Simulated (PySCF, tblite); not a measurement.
Complex of selenium difluoride and bromide

A gas-phase complex of selenium difluoride and bromide; charge -1, singlet. The structure comes from a short search (6 tight-binding starts) and was relaxed by PBE0-D3(BJ)/def2-TZVPD; another way of binding may lie lower. No frequency run checks that it is a minimum.

```json
{"part": "1", "name": "selenium difluoride", "SMILES": "F[Se]F", "atoms": "1–3", "charge": "0", "multiplicity": "1"}
{"part": "2", "name": "bromide", "SMILES": "[Br-]", "atoms": "4", "charge": "-1", "multiplicity": "1"}
```

Coordinates in Å:
```
F1     -0.136    0.589   -1.193
Se2     0.212   -0.978   -0.222
F3     -0.058   -0.037    1.244
Br4     0.675   -3.082    1.301
```

| contact | kind (by geometry) | distance (Å) | angle (°) |
| --- | --- | --- | --- |
| Se2···Br4 | bond | 2.639 | - |

The parts are joined by the bond Se2–Br4, so these are energies of forming such bonds; deforming the relaxed parts to their shape in the adduct costs 6.9 kcal/mol, which the interaction energies leave out.

Interaction energies are complex less parts, with the parts frozen as they stand in it; counterpoise-corrected, in kcal/mol (PySCF).

Problem. Give the interaction energy at each level run.

Solution. 
| level | interaction | superposition error removed |
| --- | --- | --- |
| wB97M-D3(BJ)/def2-TZVPD | -33.19 | -0.22 |
| PBE0-D3(BJ)/def2-TZVPD | -38.82 | -0.24 |

Problem. What holds them together? Decompose the wB97M-D3(BJ)/def2-TZVPD energy: frozen parts, their antisymmetrised product, then relaxation.

Solution. electrostatic -64.6, Pauli repulsion +81.4, orbital relaxation -49.3, dispersion correction -1.0 kcal/mol, which sum to the value before the counterpoise correction; the Pauli term holds the exchange-correlation of the frozen density too. Of the attraction, 56 % is electrostatic, 43 % is orbital relaxation, 1 % is dispersion correction.

The parts were also relaxed and run alone, at the levels used for the complex: shieldings by PBE0/aug-pcSseg-2; core levels by delta-SCF with SCAN, aug-pcX-2 on the ionised atom and aug-pcseg-1 elsewhere, spin-free X2C.

Values alone: shielding of Se2 (ppm): -1848.7; shielding of Br4 (ppm): 3127.3; F1 1s core level (eV): 693.01; F3 1s core level (eV): 693.01.

Problem. How do these values change when the complex forms?

Solution. 
| property | alone | in the complex | change |
| --- | --- | --- | --- |
| shielding of Se2 (ppm) | -1848.7 | -997.1 | +851.5 |
| shielding of Br4 (ppm) | 3127.3 | 2286.2 | -841.1 |
| F1 1s core level (eV) | 693.01 | 685.41 | -7.60 |
| F3 1s core level (eV) | 693.01 | 686.97 | -6.05 |

Shieldings and excitations lack spin-orbit coupling, which matters at and next to atoms heavier than Zn.

Cost (inputs of 4 atoms): on one thread of AMD EPYC 7R43, PBE0/aug-pcSseg-2 NMR shielding in PySCF, 67 s. The hosts were shared with other jobs, which can slow a run.
